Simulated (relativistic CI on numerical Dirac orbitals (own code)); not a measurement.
Fm⁴⁺ (5f10) in a crystal field

Calculated by Dirac-Coulomb-Breit CI, KLI orbitals optimised for each configuration, QED by a radiative potential, one configuration in a parametric crystal field, unscaled Slater integrals (own radial code). With so little scaling, terms lie 10 to 35 % too far apart, which can change the order of excited levels.

Field parameters in Wybourne normalisation; cubic f-shell fields have B⁴₄ = √(5/14) B⁴₀ and B⁶₄ = −√(7/2) B⁶₀. The field is a parameter set, without covalency.

S is read from ⟨S²⟩ = S(S + 1).

Powder χT (cm³ K mol⁻¹) by Van Vleck's formula, with temperature-independent terms:

| Field | 2 K | 5 K | 10 K | 20 K | 50 K | 100 K | 200 K | 300 K |
| --- | --- | --- | --- | --- | --- | --- | --- | --- |
| C2v, B20 = 2370, B22 = 600, B40 = 1040, B42 = -70, B44 = -1420, B60 = 2490, B62 = 100, B64 = -590, B66 = 2100 cm⁻¹ | 0.932 | 2.33 | 4.54 | 7.45 | 10.1 | 11.2 | 12.1 | 12.5 |
| D3d, B20 = -2580, B40 = 3060, B43 = -2330, B60 = 220, B63 = 560, B66 = 810 cm⁻¹ | 1.09 | 2.73 | 5.34 | 8.65 | 11.3 | 12.2 | 12.8 | 13 |
| D4h, B20 = 4850, B40 = 7330, B44 = 2680, B60 = 60, B64 = -1580 cm⁻¹ | 9.85 | 11.4 | 11.7 | 11.8 | 11.9 | 12.1 | 12.4 | 12.6 |
| D4h, B20 = 2410, B40 = -100, B44 = -1190, B60 = -870, B64 = 1070 cm⁻¹ | 7.94 | 8.13 | 8.43 | 9.04 | 10.7 | 12.1 | 12.9 | 13.1 |
| Oh, B40 = 10300, B60 = 2820 cm⁻¹ | 0.266 | 0.664 | 1.33 | 2.65 | 6.27 | 9.27 | 10.8 | 11.3 |
| Oh, B40 = -6800, B60 = -2510 cm⁻¹ | 6.99 | 7.06 | 7.18 | 7.41 | 8.11 | 9.17 | 10.7 | 11.6 |

**Question.** For D4h, B20 = 2410, B40 = -100, B44 = -1190, B60 = -870, B64 = 1070 cm⁻¹: what effective moment follows at 300 K?

**Answer.** μ_eff = √(8χT) = 10.25 μB. The LS value g√(J(J + 1)) of the free ion's 5I_8 level is 10.61 μB. The level holds only 78 % of that term, so intermediate coupling accounts for much of any difference.
